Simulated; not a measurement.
Reactions of FGaGeH₄O (`[F][GaH][O][GeH3]`).

Calculated with an electronic-structure code (gas phase, PBE0-D4/def2-TZVP geometries, no zero-point term in ΔE). CBS: MP2 limit from def2 TZ/QZ plus the TZ coupled-cluster correction, frozen cores. This one scheme is used for every species, atoms too. For atomizations the MP2-based limit and the directly extrapolated one differ by several kJ/mol either way, and by 10 to 25 for some Ge, Se and Sn compounds, so smaller differences from it don't rank the levels. Functionals use def2-TZVPP. Open shells (•) are unrestricted, without spin–orbit coupling. Spin–orbit coupling would lower the free atoms: a little for F, O; clearly for Ga, Ge. For Ga, Ge outer-core shells are correlated without core-valence functions, so the limit isn't a true one: a few kJ/mol of doubt a bond, and 10 to 20 or more in all where bonds break to atoms. Scalar relativity is left out up to krypton. One conformer a species, not always the lowest.

```
                                                                         reaction  revPBE-D4 (eV)  CCSD/CBS(def2) (eV)  B97M-V (eV)  HF/CBS(def2) (eV)
                                 `[F][GaH][O][GeH3]` → F• + Ga• + Ge• + 4 H• + O•           24.05                24.68        25.07              17.62
`[F][GaH][O][GeH3]` + `C[SiH](F)[SiH3]` → `C[SiH](F)[GeH3]` + `[F][GaH][O][SiH3]`           -0.75                -0.91        -0.80              -0.93
                               `[F][GaH][O][GeH3]` + H₂ → `[GaH2][O][GeH3]` + H–F            0.82                 0.77         0.79               0.82
                                 `[F][GaH][O][GeH3]` → `[F][GaH]`• + `[O][GeH3]`•            4.39                 4.92         4.63               3.40
            `[F][GaH][O][GeH3]` + `NC(=O)S` → `O=C(S)[NH][GeH3]` + `[OH][GaH][F]`            0.08                 0.11         0.17               0.25
                                 `[F][GaH][O][GeH3]` + H₂ → GeH₄ + `[OH][GaH][F]`            0.14                 0.13         0.12               0.11
             `[F][GaH][O][GeH3]` + `O[SiH3]` → `[F][GaH][O][SiH3]` + `[OH][GeH3]`           -0.02                -0.03        -0.02              -0.08
                     `[F][GaH][O][GeH3]` + `CCO` → `CC[O][GaH][F]` + `[OH][GeH3]`            0.08                 0.14         0.12               0.20
                     `[F][GaH][O][GeH3]` + `C#N` → `N#[C][GeH3]` + `[OH][GaH][F]`            0.07                 0.12         0.16               0.20
                        `[F][GaH][O][GeH3]` + HCl → `[F][GaH][Cl]` + `[OH][GeH3]`           -0.47                -0.42        -0.47              -0.53
```

(1) Give the CCSD(T)/CBS values in the same order. (Estimate.)

Largest T1 diagnostic: 0.017, for `[F][GaH]`•.

## Answers

(1) Computed: 25.08, -0.89, 0.79, 5.03, 0.09, 0.17, -0.02, 0.13, 0.12, -0.40 eV.

Wall-clock times of runs on species here (2 to 11 atoms): revPBE-D4/def2-TZVPP single point (21 runs), 0.1 to 7.5 s each on 2 to 4 threads; PBE-D4/def2-TZVPP single point (21 runs), 0.1 to 9 s each on 2 to 4 threads; PBE0-D4/def2-TZVPP single point (21 runs), 0.05 to 6 s each on 2 to 4 threads; PBE0-D4/def2-TZVP relaxation (21 runs), 0.15 s to 2 min each on 2 to 4 threads, plus one NVIDIA H100 GPU for one of the runs; CCSD(T)/def2-TZVPP single point (21 runs), 0.1 s to 5.2 min each on 2 to 4 threads, plus one NVIDIA H100 GPU for one of the runs; PBE0-D4/def2-TZVP vibrational analysis (21 runs), 0.15 s to 3.6 min each on 2 to 4 threads, plus one NVIDIA H100 GPU for one of the runs. They ran on various AMD EPYC, Arm Neoverse and Intel Xeon processors (where recorded). Some hosts and some GPUs were shared with other jobs. The program was a development build.
